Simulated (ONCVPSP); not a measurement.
# Varying the ONCV potential for terbium (Tb)

Base potential:

```
Element                 : terbium (Tb)
Generator               : ONCVPSP 4.0.1
Type                    : optimised norm-conserving Vanderbilt (ONCV)
Functional              : PBEsol
Relativity              : non-relativistic
Frozen core             : [Kr] 4d10
Valence charge          : 19
Reference configuration : 4f9 5s2 5p6 6s2
Partial waves           : 5s+6s: rc 2.60 bohr, ncon 4, nbas 8, qcut 5.8 1/bohr, 2 projectors; 5p: rc 2.40 bohr, ncon 4, nbas 8, qcut 6.1 1/bohr, 3 projectors, debl 1.3 Ha; d scattering state at 0.02 Ha: rc 2.05 bohr, ncon 4, nbas 8, qcut 4.4 1/bohr, 3 projectors, debl 3.6 Ha; 4f: rc 1.35 bohr, ncon 4, nbas 8, qcut 15 1/bohr, 2 projectors, debl 1.9 Ha
Local potential         : polynomial inside 1.20 bohr (lpopt 5, dvloc0 3 Ha)
Core correction         : Teter function, fcfact 2.75, rcfact 1.2
```

In the d channel the program set the typed energies aside and used 0.050, 3.650, 7.250 Ha.

Cutoffs, loose and tight: the cutoffs (Ha) at which the residual kinetic energy of the hardest occupied pseudo-wave falls to 1 and 0.1 mHa per electron. They do not see the model core or the augmentation charge, which bear on the density cutoff. Test errors are all-electron minus pseudo excitation energies from the reference, over the configurations 4f9 5s2 5p6 6s1; 4f9 5s2 5p6 6s0; 4f8 5s2 5p6 6s0; 4f9 5s2 5p6 6s0 6p2. A dash means not determined; rows that change the core or the reference have their own tests.

1 further variants are left out, since the program set their typed debl aside.

A true bound ghost makes a file unfit for plane-wave use even where its test errors are small: the radial tests pick states by their node count and pass the ghost by.

```csv
change,outcome,"cutoff, loose","cutoff, tight",bound ghosts,GHOST(+) flags above zero,largest test error (meV)
base,"generated, projector energies reset by the program",83 Ha,92 Ha,none,"s, p",tests left out (the all-electron energies of this program are off by 10 to 40 meV for near-neutral 4f atoms)
scalar-relativistic,"failed: sratom123: lschfb convergence ERROR n,l,iter= 4 3 4",–,–,–,–,–
s: qcut 5.4; p: qcut 5.6; d: qcut 4.1; f: qcut 13.9,"generated, projector energies reset by the program",78 Ha,85 Ha,none,s,tests left out (the all-electron energies of this program are off by 10 to 40 meV for near-neutral 4f atoms)
"core correction Teter function, fcfact 2.75, rcfact 1.22","generated, projector energies reset by the program",83 Ha,92 Ha,none,"s, p",tests left out (the all-electron energies of this program are off by 10 to 40 meV for near-neutral 4f atoms)
functional LDA (Perdew-Wang 92),"generated, projector energies reset by the program",83 Ha,92 Ha,none,"s, p",tests left out (the all-electron energies of this program are off by 10 to 40 meV for near-neutral 4f atoms)
d: nbas 7,"generated, projector energies reset by the program",83 Ha,92 Ha,none,"s, p",tests left out (the all-electron energies of this program are off by 10 to 40 meV for near-neutral 4f atoms)
"reference 4f9 5s2 5p6; wave 5s+6s: rc 2.60 bohr, ncon 4, nbas 8, qcut 5.8 1/bohr, 2 projectors becomes 5s: rc 2.60 bohr, ncon 4, nbas 8, qcut 5.8 1/bohr, 2 projectors, debl 2 Ha","generated, projector energies reset by the program",84 Ha,93 Ha,none,"s, p",3 of 4 tests not solved or not reliable
f: qcut 9.7,"generated, projector energies reset by the program",142 Ha,185 Ha,none,"s, p",tests left out (the all-electron energies of this program are off by 10 to 40 meV for near-neutral 4f atoms)
f: qcut 10,"generated, projector energies reset by the program",136 Ha,164 Ha,none,"s, p",tests left out (the all-electron energies of this program are off by 10 to 40 meV for near-neutral 4f atoms)
"core correction Teter function fitted to the true core (icmod 2), fcfact 0.65","generated, projector energies reset by the program",83 Ha,92 Ha,none,"s, p",tests left out (the all-electron energies of this program are off by 10 to 40 meV for near-neutral 4f atoms)
"local potential polynomial inside 1.20 bohr (lpopt 5, dvloc0 0 Ha)","generated, projector energies reset by the program",83 Ha,92 Ha,s,p,tests left out (the all-electron energies of this program are off by 10 to 40 meV for near-neutral 4f atoms)
"all radii but the core radius scaled by about 1.12 (s 2.92, p 2.68, d 2.30, f 1.52 bohr); local potential polynomial inside 1.34 bohr (lpopt 5, dvloc0 3 Ha)","failed: ERROR pspot: first pseudo wave function has node, program will stop",–,–,–,–,–
```

Run times: 11 of the runs behind this (ONCVPSP; 1 unconverged or failed) lasted 2 to 7.4 s of wall time each (median 6.8 s), on one thread (processor not recorded).
